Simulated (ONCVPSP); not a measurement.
## Logarithmic derivatives: Pr, ONCV

- Element: Pr (Z = 59)
- Generator: ONCVPSP 4.0.1
- Type: optimised norm-conserving Vanderbilt (ONCV)
- Functional: PBE
- Relativity: fully relativistic
- Frozen core: [Kr]
- Valence charge: 23
- Reference configuration: 4d10 4f3 5s2 5p6 6s2
- Partial waves: 5s+6s: rc 2.80 bohr, ncon 5, nbas 9, qcut 3.3 1/bohr, 2 projectors; 5p: rc 2.35 bohr, ncon 4, nbas 9, qcut 7 1/bohr, 2 projectors, debl 3.1 Ha; 4d: rc 0.70 bohr, ncon 4, nbas 7, qcut 15.6 1/bohr, 1 projector; 4f: rc 1.55 bohr, ncon 3, nbas 8, qcut 11.9 1/bohr, 1 projector
- Local potential: polynomial inside 0.45 bohr (lpopt 5, dvloc0 1 Ha)
- Core correction: none

Open shells are filled in proportion to 2j + 1.

The phase is arctan(r·R′/R) of the radial function R(r), unwrapped; energies in Ha, scanned from -6 to 5 Ha. A pole is an energy at which the radial function vanishes at the test radius. The pseudo phase is shifted by a multiple of π to meet the all-electron one at the reference energy, and phase errors are pseudo minus all-electron; the curves can meet again beyond the range given. Levels narrower than the energy grid can be missing from the lists of poles. Where the grid stepped over a known ghost or core level, its pole and its step of π were put in at the level’s energy.

Task: For each channel, where are the poles, and over which energies does the pseudopotential scatter like the atom?

Result:

| channel | radius (bohr) | reference energy (Ha) | poles, all-electron | poles, pseudo | unbroken range about the reference energy with phases within 0.05 rad | phase error 1 Ha above the reference energy (rad) |
| --- | --- | --- | --- | --- | --- | --- |
| s | 2.84 | -0.13 | -1.36, 1.76 | -5.41, -1.36, 1.72, 4.89 | -5.4 to 2.6 | -0.002 |
| p3/2 | 2.39 | -0.76 | -0.28, 4.43 | -0.28, 4.25 | below 4.6 | -0.001 |
| p1/2 | 2.39 | -0.86 | -0.46, 4.15 | -0.46, 4.08 | below 4.9 | -0.001 |
| d5/2 | 0.71 | -4.00 | none | none | the whole range | -0.001 |
| d3/2 | 0.71 | -4.13 | none | none | the whole range | -0.000 |
| f7/2 | 1.57 | -0.04 | 0.50 | 0.52 | below 1.3 | +0.026 |
| f5/2 | 1.57 | -0.05 | 0.47 | 0.49 | below 1.3 | +0.027 |

Note: ghosts flagged at negative energy: s at -1291.6 eV, s at -147.1 eV, p3/2 at -836.7 eV, p1/2 at -796.4 eV; GHOST(+) flagged for p3/2 at 128.6 eV, f7/2 at 142.2 eV, f5/2 at 144.3 eV, p1/2 at 151.6 eV. A true bound ghost makes a file unfit for plane-wave use.

Phases in the d5/2 channel:

```
E (Ha)  all-electron  pseudo
 -5.96        -0.608  -0.614
 -5.40        -0.734  -0.737
 -4.84        -0.842  -0.843
 -4.28        -0.935  -0.935
 -3.72        -1.014  -1.014
 -3.16        -1.081  -1.081
 -2.60        -1.139  -1.139
 -2.04        -1.188  -1.190
 -1.48        -1.232  -1.234
 -0.92        -1.270  -1.274
 -0.36        -1.303  -1.308
  0.20        -1.333  -1.340
  0.76        -1.360  -1.368
  1.32        -1.384  -1.394
  1.88        -1.406  -1.417
  2.44        -1.426  -1.439
  3.00        -1.444  -1.460
  3.56        -1.462  -1.479
  4.12        -1.477  -1.497
  4.68        -1.492  -1.515
```

The ONCVPSP run behind this needed 6.6 s of wall time on one thread (processor not recorded).
